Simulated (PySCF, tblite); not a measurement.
Isomers of C5H10N2OSi. Method: GFN2-xTB as coded in tblite; computed harmonic values from a numerical Hessian at the method's own geometry, unscaled. Against measured fundamentals such values can be off by several per cent, at times by over 20. Modes of hydrogen on silicon can be 10 to 20 % off. One conformer each.

Electronic energies: PBE0-D3(BJ)/def2-SVP at its own geometries (PySCF, gas phase).

| SMILES | electronic energy, lowest = 0 (kcal/mol) |
| --- | --- |
| CN[Si@@H](N)c1ccco1 | 14.8 |
| N#C[Si@@H](O)N1CCCC1 | 0.0 |
| C=N[Si@H](C)OCCC#N | 27.5 |
| CO[C@]1(C#N)CCN[SiH2]1 | 50.4 |
| C#C[Si]1(OC)NCCN1 | 25.9 |
| COCc1cncn1[SiH3] | 35.8 |
| COc1cccn1[SiH2]N | 16.7 |
| CCO[SiH2]n1ccnc1 | 3.3 |

Problem. How do GFN2-xTB zero-point energies change the relative energies?

Solution. 
```
                SMILES  ZPE (kcal/mol)  of it from modes above 1550 cm⁻¹  electronic (kcal/mol)  with ZPE, lowest = 0 (kcal/mol)  lowest mode (cm⁻¹)  rings
  N#C[Si@@H](O)N1CCCC1            92.8                              45.8                    0.0                              0.0                  14      1
      CCO[SiH2]n1ccnc1            91.4                              41.6                    3.3                              2.0                  24      1
   CN[Si@@H](N)c1ccco1            91.7                              46.5                   14.8                             13.8                  33      1
      COc1cccn1[SiH2]N            90.3                              45.0                   16.7                             14.3                  46      1
     C#C[Si]1(OC)NCCN1            93.1                              47.2                   25.9                             26.2                  69      1
    C=N[Si@H](C)OCCC#N            89.6                              47.5                   27.5                             24.3                  15      0
      COCc1cncn1[SiH3]            90.0                              42.2                   35.8                             33.0                  78      1
CO[C@]1(C#N)CCN[SiH2]1            90.6                              44.5                   50.4                             48.3                  54      1
```

The zero-point energies span 3.5 kcal/mol, from `C=N[Si@H](C)OCCC#N` to `C#C[Si]1(OC)NCCN1`. The lowest isomer stays, but the order above it changes.

Problem. And how do the electronic energies of GFN2-xTB itself compare?

Solution. `N#C[Si@@H](O)N1CCCC1` 30.4; `CCO[SiH2]n1ccnc1` 0.0; `CN[Si@@H](N)c1ccco1` 44.3; `COc1cccn1[SiH2]N` 25.2; `C#C[Si]1(OC)NCCN1` 54.3; `C=N[Si@H](C)OCCC#N` 61.3; `COCc1cncn1[SiH3]` 29.2; `CO[C@]1(C#N)CCN[SiH2]1` 66.0 kcal/mol, lowest = 0. Against the energies above, taken from the same isomer `N#C[Si@@H](O)N1CCCC1`, the largest difference is 37.0 kcal/mol. The two levels were optimised apart and needn't hold the same conformer.

Problem. What do entropy and thermal enthalpy add at 298.15 K and 1 bar (rigid rotor, harmonic oscillator, one conformer each)?

Solution. 
| SMILES | point group | symmetry number | S (cal/(mol K)) | H − H(0) (kcal/mol) | ZPE + H − H(0) − TS (kcal/mol) |
| --- | --- | --- | --- | --- | --- |
| CN[Si@@H](N)c1ccco1 | C1 | 1 | 104.5 | 7.57 | 68.1 |
| COc1cccn1[SiH2]N | C1 | 1 | 101.9 | 7.38 | 67.3 |
| C#C[Si]1(OC)NCCN1 | C1 | 1 | 104.9 | 7.78 | 69.6 |
| COCc1cncn1[SiH3] | C1 | 1 | 96.0 | 6.76 | 68.2 |
| CO[C@]1(C#N)CCN[SiH2]1 | C1 | 1 | 100.3 | 7.28 | 68.0 |

Not tabulated: `N#C[Si@@H](O)N1CCCC1` (lowest mode only 14 cm⁻¹); `CCO[SiH2]n1ccnc1` (lowest mode only 24 cm⁻¹); `C=N[Si@H](C)OCCC#N` (lowest mode only 14 cm⁻¹).

Wall times with 19 atoms in the input: PBE0-D3(BJ)/def2-SVP geometry optimisation in PySCF (8 runs), 3.3 to 17 min each. They ran on one thread of various AMD EPYC, Arm Neoverse and Intel Xeon processors. The times give a sense of scale. The hosts were shared with other jobs.
